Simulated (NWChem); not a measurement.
```json
[
 {"": "A", "SMILES": "F/C=C(/[SiH3])Cl", "formula": "C2H4ClFSi", "geometry optimised at": "PBE0/def2-SVP"},
 {"": "B", "SMILES": "FC1=COC1", "formula": "C3H3FO", "geometry optimised at": "B3LYP/6-31G* (spherical d)"},
 {"": "C", "SMILES": "[O]=[V]([OH])([OH])[Cl]", "formula": "VH2O3Cl", "geometry optimised at": "B3LYP/6-31G* (spherical d)"},
 {"": "D", "SMILES": "[Be]([CH3])[GeH3]", "formula": "CH6BeGe", "geometry optimised at": "PBE0/def2-SVP"}
]
```

Task: Rank by dipole moment, lowest first, as NWChem gives it at B3LYP/6-31G*. Flexible species stand in one conformer each, which need not be the lowest.

Result: B (0.48 D), D (1.47 D), A (1.96 D), C (2.98 D)
